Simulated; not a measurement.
Results of a calculation; reference values are marked as such.
Es II, 98 electrons, occupied as [Rn] 5f9 6d2 7s1 (not the ground configuration). Level of theory: scalar-relativistic Kohn-Sham, PBE, spin-polarised, spherical densities, finite nucleus; open shells are filled with parallel spins first (spin-orbit coupling, left out, can overturn this in heavy ions); Fermi nuclear charge, rms radius 5.85 fm (estimated from 0.836 A^(1/3) + 0.57 fm) (a radial shooting solver on a logarithmic mesh with Libxc functionals).

Local quantities along the radius. ELF = 1/(1 + alpha^2) is the electron localisation function; alpha = (tau - tau_W)/tau_unif compares the Pauli kinetic energy density with that of the uniform gas (summed over spins). tau is taken from the large components.

r (bohr),ELF,alpha
0.000815,1.000,0.01785
0.001122,1.000,0.02131
0.001533,0.999,0.02644
0.002095,0.999,0.03466
0.002885,0.998,0.04930
0.003941,0.994,0.07631
0.005428,0.982,0.1347
0.007415,0.933,0.2679
0.01021,0.735,0.5999
0.01395,0.417,1.183
0.01906,0.353,1.355
0.02625,0.591,0.8328
0.03585,0.747,0.5818
0.04938,0.591,0.8319
0.06746,0.349,1.364
0.0929,0.594,0.8267
0.1269,0.667,0.7072
0.1734,0.326,1.439
0.2388,0.605,0.8073
0.3262,0.664,0.7118
0.4492,0.298,1.535
0.6137,0.608,0.8032
0.8451,0.527,0.9465
1.155,0.449,1.107
1.577,0.537,0.9289
2.172,0.371,1.303
2.968,0.332,1.419
4.087,0.344,1.379
5.583,0.106,2.909
7.689,0.004,16.73

On this mesh the ELF has minima near r = 0.016, 0.067, 0.17, 0.45, 0.98, 2.5 bohr, which separate the shells, and maxima near 0.036 (0.75), 0.11 (0.69), 0.28 (0.71), 0.72 (0.63), 1.6 (0.54), 3.5 (0.37).

Self-consistent cycle (total energy in hartree, residual of the potential): 1: -33786.13793, 2e+01; 2: -33794.61607, 9e+00; 3: -33794.51797, 2e+00; 4: -33793.87882, 1e-01; 5: -33793.89296, 2e-01; 6: -33793.89657, 3e-02; 7: -33793.89843, 6e-03; 8: -33793.89845, 6e-04; 9: -33793.89846, 2e-04; 10: -33793.89846, 5e-05; 11: -33793.89846, 1e-05; 12: -33793.89846, 3e-07; 13: -33793.89846, 6e-08; 14: -33793.89846, 3e-08; 15: -33793.89846, 1e-08.

Run time: the calculation behind this took 0.49 s on one thread (processor not recorded).
